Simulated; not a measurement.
One composition, many first guesses: C2H8GaN, drawn as C[CH2][GaH][NH2]. Multiplicity 1 throughout.

Start A:

```xyz
12

C     -1.8264     0.5338     0.3016
C     -0.8088    -0.4166    -0.3159
Ga     0.9785     0.2236     0.1129
N      2.4903    -0.8108    -0.0202
H     -2.8449     0.1537     0.2661
H     -1.6987     1.5012    -0.2557
H     -1.4560     0.7337     1.3348
H     -0.9085    -1.4479     0.0767
H     -0.9993    -0.4288    -1.4098
H      1.1748     1.7623     0.6495
H      2.5101    -1.5098    -0.7811
H      3.3888    -0.2944     0.0410
```
Charge 0, spin multiplicity 1.

Calculation: PBE0/def2-TZVP, restricted as run.

```tsv
	start	first stationary point	final structure	point group; torsions C1-C2-Ga3-N4, H5-C1-C2-Ga3, C2-Ga3-N4-H11 (°)	ΔE (kcal/mol)
A	force-field geometry of the drawing	very flat minimum	same bonds	C1; 169, 179, 0	0.3
B	torsions set: C1-C2-Ga3-N4 = 0 deg, H5-C1-C2-Ga3 = -120 deg, C2-Ga3-N4-H11 = -120 deg	minimum	same bonds	Cs; 0, 180, -180	0.0
C	torsions set: C1-C2-Ga3-N4 = 120 deg, H5-C1-C2-Ga3 = 120 deg, C2-Ga3-N4-H11 = 0 deg	very flat minimum	same bonds	C1; 170, 179, 0	0.3
D	torsions set: C1-C2-Ga3-N4 = 0 deg, H5-C1-C2-Ga3 = 0 deg, C2-Ga3-N4-H11 = 60 deg	minimum	same bonds	Cs; 0, 60, 0	0.0
E	torsions set: C1-C2-Ga3-N4 = 180 deg, H5-C1-C2-Ga3 = 120 deg, C2-Ga3-N4-H11 = 120 deg	very flat minimum	same bonds	C1; 171, 59, 179	0.3
```

ΔE is the electronic energy of the final structure above the lowest one found. Bonds are judged by distance (1.2 times the sum of covalent radii, 1.32 for bridging hydrogen, 1.5 where pieces are held stiffly; atoms across a flat four-ring of two O, N, S or halogen bridges, and doubly bridged s-block atoms, are not joined). These are local relaxations, not a global search.
